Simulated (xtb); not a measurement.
Calculation: GFN2-xTB run with xtb.

```
xtb start.xyz --ohess tight --gfn 2 --chrg 0 --uhf 0 --iterations 400

# start.xyz
18

Cl    -1.916603     3.144688     0.099171
C     -1.674393     1.446229     0.001783
C     -2.690460     0.499782    -0.116102
C     -2.116194    -0.764694    -0.166833
C     -0.725937    -0.642585    -0.082031
C      0.182227    -1.682879    -0.099687
C      1.567333    -1.626033    -0.019426
C      2.387136    -0.512675     0.098497
C      2.058422     0.834950     0.168221
C      0.803186     1.423672     0.137243
C     -0.428820     0.808975     0.029061
H     -3.740940     0.721481    -0.159701
H     -2.651680    -1.691275    -0.256861
H     -0.250944    -2.673286    -0.188222
H      2.078343    -2.580298    -0.053421
H      3.448744    -0.727979     0.143127
H      2.894981     1.516439     0.258904
H      0.775598     2.505485     0.206275
```

Output:

```
[...]
        17        2.0000           -0.4720347             -12.8447
        18        2.0000           -0.4697467             -12.7825
        19        2.0000           -0.4652114             -12.6590
        20        2.0000           -0.4512548             -12.2793
        21        2.0000           -0.4505385             -12.2598
        22        2.0000           -0.4459162             -12.1340
        23        2.0000           -0.4324007             -11.7662
        24        2.0000           -0.4306639             -11.7190
        25        2.0000           -0.4087574             -11.1229
        26        2.0000           -0.3994844             -10.8705
        27        2.0000           -0.3606098              -9.8127 (HOMO)
        28                         -0.2979229              -8.1069 (LUMO)
        29                         -0.2681407              -7.2965
        30                         -0.1640935              -4.4652
        31                         -0.1240072              -3.3744
        32                         -0.1238214              -3.3694
        33                         -0.1061497              -2.8885
        34                          0.0215661               0.5868
        35                          0.0285703               0.7774
        36                          0.0290759               0.7912
        37                          0.0435479               1.1850
        38                          0.0754359               2.0527
       ...                                ...                  ...
        56                          0.7192904              19.5729
      -------------------------------------------------------------
                  HL-Gap            0.0626868 Eh            1.7058 eV
             Fermi-level           -0.3292663 Eh           -8.9598 eV

     #   Z          covCN         q      C6AA      α(0)
     1  17 Cl       0.928    -0.193   105.224    15.693
     2   6 C        2.996     0.068    26.458     8.438
     3   6 C        3.041    -0.038    28.908     8.819
     4   6 C        3.020    -0.063    29.540     8.915
     5   6 C        3.073     0.009    27.738     8.635
     6   6 C        2.896    -0.009    28.249     8.714
     7   6 C        2.893    -0.032    28.794     8.798
     8   6 C        2.893    -0.011    28.281     8.719
     9   6 C        2.893    -0.032    28.790     8.797
    10   6 C        2.896    -0.004    28.134     8.697
    11   6 C        3.070    -0.002    28.011     8.678
    12   1 H        0.926     0.045     2.378     2.411
    13   1 H        0.926     0.036     2.507     2.476
    14   1 H        0.925     0.048     2.345     2.395
    15   1 H        0.925     0.039     2.464     2.455
    16   1 H        0.925     0.042     2.419     2.432
    17   1 H        0.925     0.040     2.446     2.446
    18   1 H        0.925     0.057     2.236     2.338

 Mol. C6AA /au·bohr⁶  :       5515.030559
 Mol. C8AA /au·bohr⁸  :     152002.641966
 Mol. α(0) /au        :        119.856112

Wiberg/Mayer (AO) data.
largest (>0.10) Wiberg bond orders for each atom

 ---------------------------------------------------------------------------
     #   Z sym  total        # sym  WBO       # sym  WBO       # sym  WBO
 ---------------------------------------------------------------------------
     1  17 Cl   1.098 --     2 C    0.965
     2   6 C    3.895 --     3 C    1.370    11 C    1.335     1 Cl   0.965
     3   6 C    3.987 --     4 C    1.414     2 C    1.370    12 H    0.972
     4   6 C    3.983 --     3 C    1.414     5 C    1.358    13 H    0.971
     5   6 C    3.988 --     6 C    1.411     4 C    1.358    11 C    1.015
     6   6 C    3.989 --     5 C    1.411     7 C    1.398    14 H    0.963
     7   6 C    3.983 --     8 C    1.416     6 C    1.398    15 H    0.969
     8   6 C    3.990 --     7 C    1.416     9 C    1.409    16 H    0.969
     9   6 C    3.992 --     8 C    1.409    10 C    1.405    17 H    0.969
    10   6 C    3.987 --    11 C    1.408     9 C    1.405    18 H    0.961
    11   6 C    3.987 --    10 C    1.408     2 C    1.335     5 C    1.015
    12   1 H    0.997 --     3 C    0.972
    13   1 H    0.998 --     4 C    0.971
    14   1 H    0.997 --     6 C    0.963
    15   1 H    0.998 --     7 C    0.969
    16   1 H    0.998 --     8 C    0.969
    17   1 H    0.998 --     9 C    0.969
    18   1 H    0.996 --    10 C    0.961
 ---------------------------------------------------------------------------

Topologies differ in total number of bonds
Writing topology from bond orders to xtbtopo.mol

molecular dipole:
                 x           y           z       tot (Debye)
 q only:        0.851      -1.003      -0.018
   full:        0.785      -0.829      -0.011       2.901
molecular quadrupole (traceless):
                xx          xy          yy          xz          yz          zz
 q only:        3.424       5.536      -3.758       0.534       0.041       0.334
  q+dip:        6.675       4.356      -0.627       0.992       0.600      -6.048
   full:        4.003       4.233      -1.863       0.618       0.255      -2.141

           -------------------------------------------------
          |                Geometry Summary                 |
           -------------------------------------------------

      molecular mass/u    :      162.6158818
   center of mass at/Å    :       -0.4491019       0.6515398       0.0176727
  moments of inertia/u·Å² :        0.2682096E+03   0.6754301E+03   0.9436397E+03
rotational constants/cm⁻¹ :        0.6285246E-01   0.2495837E-01   0.1786448E-01

 * 18 selected distances

     #   Z          #   Z                                           value/Å
     1  17 Cl       2   6 C                                       1.7184044 (max)
     2   6 C        3   6 C                                       1.3935750
     3   6 C        4   6 C                                       1.3896960
     4   6 C        5   6 C                                       1.3981834
     5   6 C        6   6 C                                       1.3810451
     6   6 C        7   6 C                                       1.3885936
     7   6 C        8   6 C                                       1.3876416
     8   6 C        9   6 C                                       1.3888873
     9   6 C       10   6 C                                       1.3867844
     2   6 C       11   6 C                                       1.3993889
    10   6 C       11   6 C                                       1.3810847
     3   6 C       12   1 H                                       1.0745044
     4   6 C       13   1 H                                       1.0739659 (min)
     6   6 C       14   1 H                                       1.0846114
     7   6 C       15   1 H                                       1.0830091
Molecule has the following symmetry elements: (sigma)
It seems to be the Cs point group
     8   6 C       16   1 H                                       1.0841399
     9   6 C       17   1 H                                       1.0828120
    10   6 C       18   1 H                                       1.0843644

 * 3 distinct bonds (by element types)

   Z      Z             #   av. dist./Å        max./Å        min./Å
   1 H    6 C           7     1.0810582     1.0846114     1.0739659
   6 C    6 C          10     1.3894880     1.3993889     1.3810451
   6 C   17 Cl          1     1.7184044     1.7184044     1.7184044

           -------------------------------------------------
          |               Frequency Printout                |
           -------------------------------------------------
 projected vibrational frequencies (cm⁻¹)
eigval :       -0.00    -0.00    -0.00    -0.00    -0.00     0.00
eigval :       88.97   146.17   164.08   235.46   285.21   359.58
eigval :      377.58   400.10   433.01   529.95   543.93   563.64
eigval :      676.17   709.03   726.97   734.12   793.86   844.30
eigval :      845.91   854.92   900.73   920.50   925.43   935.18
eigval :      996.97  1050.74  1061.38  1150.27  1175.83  1243.89
eigval :     1285.24  1291.91  1323.35  1374.06  1376.55  1433.23
eigval :     1444.08  1502.23  1534.55  1589.43  1592.13  3037.33
eigval :     3040.69  3043.15  3057.78  3064.73  3138.87  3150.08
 reduced masses (amu)
   1: 12.59   2: 13.78   3: 21.80   4: 23.28   5: 16.02   6: 14.16   7: 15.25   8:  9.75
   9: 23.48  10: 12.33  11:  9.49  12: 17.12  13: 13.63  14:  9.62  15: 15.96  16:  9.35
  17: 13.65  18: 10.27  19: 11.35  20: 11.06  21: 11.42  22:  3.30  23:  3.24  24:  3.58
  25: 11.05  26:  3.66  27: 12.06  28:  3.89  29:  3.89  30:  3.74  31:  8.63  32:  9.57
  33:  3.87  34:  4.24  35:  7.30  36:  3.25  37:  4.62  38:  1.90  39:  8.98  40:  7.55
  41:  7.09  42:  9.50  43:  9.46  44: 11.82  45: 10.45  46: 11.66  47: 11.45  48:  1.76
  49:  1.75  50:  1.79  51:  1.83  52:  1.87  53:  1.81  54:  1.94
 IR intensities (km·mol⁻¹)
   1:  0.01   2:  0.13   3:  0.50   4:  0.18   5:  0.18   6:  0.15   7:  0.06   8:  0.50
   9:  0.27  10:  0.17  11:  4.50  12:  0.58  13:  0.61  14:  0.00  15:  1.70  16:  2.99
  17:  1.23  18:  1.08  19:  0.00  20:  0.79  21:  4.69  22: 19.83  23: 19.89  24:  2.20
  25:  6.49  26:  3.25  27: 31.09  28:  1.77  29:  0.00  30:  0.85  31:  0.43  32: 23.46
  33:  3.05  34:  2.49  35:  4.08  36:  1.66  37:  3.40  38:  7.13  39: 15.51  40: 16.69
  41:  9.93  42:  3.92  43: 26.53  44: 21.08  45:  0.51  46: 84.87  47: 46.08  48:  8.13
  49:  8.92  50: 11.06  51: 51.05  52: 33.08  53: 16.93  54: 21.34
 Raman intensities (Ä⁴*amu⁻¹)
   1:  0.00   2:  0.00   3:  0.00   4:  0.00   5:  0.00   6:  0.00   7:  0.00   8:  0.00
   9:  0.00  10:  0.00  11:  0.00  12:  0.00  13:  0.00  14:  0.00  15:  0.00  16:  0.00
  17:  0.00  18:  0.00  19:  0.00  20:  0.00  21:  0.00  22:  0.00  23:  0.00  24:  0.00
  25:  0.00  26:  0.00  27:  0.00  28:  0.00  29:  0.00  30:  0.00  31:  0.00  32:  0.00
  33:  0.00  34:  0.00  35:  0.00  36:  0.00  37:  0.00  38:  0.00  39:  0.00  40:  0.00
  41:  0.00  42:  0.00  43:  0.00  44:  0.00  45:  0.00  46:  0.00  47:  0.00  48:  0.00
  49:  0.00  50:  0.00  51:  0.00  52:  0.00  53:  0.00  54:  0.00
 output can be read by thermo (or use thermo option).
 writing <g98.out> molden fake output.
 recommended (thermochemical) frequency scaling factor: 1.0
           -------------------------------------------------
          |             Thermodynamic Functions             |
           -------------------------------------------------

cs  symmetry found (for desy threshold:  0.10E+00) used in thermo

          ...................................................
          :                      SETUP                      :
          :.................................................:
          :  # frequencies                          48      :
          :  # imaginary freq.                       0      :
          :  linear?                             false      :
          :  only rotor calc.                    false      :
          :  symmetry                               cs      :
          :  rotational number                       1      :
          :  scaling factor                  1.0000000      :
          :  rotor cutoff                   50.0000000 cm⁻¹ :
          :  imag. cutoff                  -20.0000000 cm⁻¹ :
          :.................................................:

    mode    ω/cm⁻¹     T·S(HO)/kcal·mol⁻¹    T·S(FR)/kcal·mol⁻¹   T·S(vib)
   ------------------------------------------------------------------------
       1     88.97    -1.09798 ( 90.93%)    -0.88576 (  9.07%)    -1.07873
       2    146.17    -0.81140 ( 98.65%)    -0.73870 (  1.35%)    -0.81042
       3    164.08    -0.74604 ( 99.15%)    -0.70447 (  0.85%)    -0.74569
       4    235.46    -0.54768 ( 99.80%)    -0.59748 (  0.20%)    -0.54778
       5    285.21    -0.44789 ( 99.91%)    -0.54071 (  0.09%)    -0.44798
   ------------------------------------------------------------------------

   temp. (K)  partition function   enthalpy   heat capacity  entropy
                                   cal/mol     cal/K/mol   cal/K/mol   J/K/mol
 298.15  VIB   66.2                 3738.903     28.793     20.805
         ROT  0.999E+06              888.752      2.981     30.433
         INT  0.661E+08             4627.656     31.774     51.239
         TR   0.201E+28             1481.254      4.968     41.149
         TOT                        6108.9097    36.7424    92.3874   386.5487

       T/K    H(0)-H(T)+PV         H(T)/Eh          T*S/Eh         G(T)/Eh
   ------------------------------------------------------------------------
    298.15    0.973517E-02    0.141762E+00    0.438962E-01    0.978662E-01
   ------------------------------------------------------------------------

         :::::::::::::::::::::::::::::::::::::::::::::::::::::
         ::                  THERMODYNAMIC                  ::
         :::::::::::::::::::::::::::::::::::::::::::::::::::::
         :: total free energy         -29.377675895628 Eh   ::
         ::.................................................::
         :: total energy              -29.475542107173 Eh   ::
         :: zero point energy           0.132027260513 Eh   ::
         :: G(RRHO) w/o ZPVE           -0.034161048968 Eh   ::
         :: G(RRHO) contrib.            0.097866211545 Eh   ::
         :::::::::::::::::::::::::::::::::::::::::::::::::::::

optimized geometry written to: xtbopt.xyz

           -------------------------------------------------
          | TOTAL ENERGY              -29.475542107173 Eh   |
          | TOTAL ENTHALPY            -29.333779679391 Eh   |
          | TOTAL FREE ENERGY         -29.377675895628 Eh   |
          | GRADIENT NORM               0.000158485083 Eh/α |
          | HOMO-LUMO GAP               1.705794808468 eV   |
           -------------------------------------------------

------------------------------------------------------------------------
```

Cost: about 1.2 core-seconds (a rough figure).
